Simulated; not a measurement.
Values are calculated unless marked as measured or tabulated.
Initial-state core-level shifts of the protactinium ion Pa2+ when its valence configuration changes from [Rn] 5f2 6d1. Level of theory: scalar-relativistic Kohn-Sham, BLYP, spin-polarised, spherical densities, finite nucleus; open shells are filled with parallel spins first (spin-orbit coupling, left out, can overturn this in heavy ions); Fermi nuclear charge, rms radius 5.6995 fm (a radial shooting solver on a logarithmic mesh with Libxc functionals). Shifts are changes of the shell-averaged eigenvalues in eV (positive: less bound); the change of the density at the nucleus, which sets a Mossbauer isomer shift, is in e/bohr^3, on a base of 6.301e+06.

valence               3s       4d       5s       6s  density at nucleus
5f2 6d0.5 7p0.5   -1.400   -1.396   -1.389   -1.389                +6.0
5f1 6d1 7p1       -7.986   -7.895   -7.790   -5.802               +93.1
5f1 6d2           -4.984   -4.908   -4.828   -2.930               +77.8
5f1.5 6d1.5       -2.425   -2.391   -2.358   -1.451               +37.5
6d1 7p2          -16.792  -16.555  -16.252  -11.784              +204.2
5f1 6d1 7s1       -6.706   -6.615   -6.516   -4.564              +317.2
5f0.5 6d1.5 7s1   -9.465   -9.320   -9.154   -6.106              +370.1
6d0.5 7p2.5      -18.390  -18.137  -17.806  -13.214              +216.2
6d2 7p1          -13.612  -13.402  -13.145   -8.881              +183.5

Timing: 10 timed runs behind this took 0.35 to 0.43 s of wall time each (median 0.38 s), on one thread (processor not recorded).
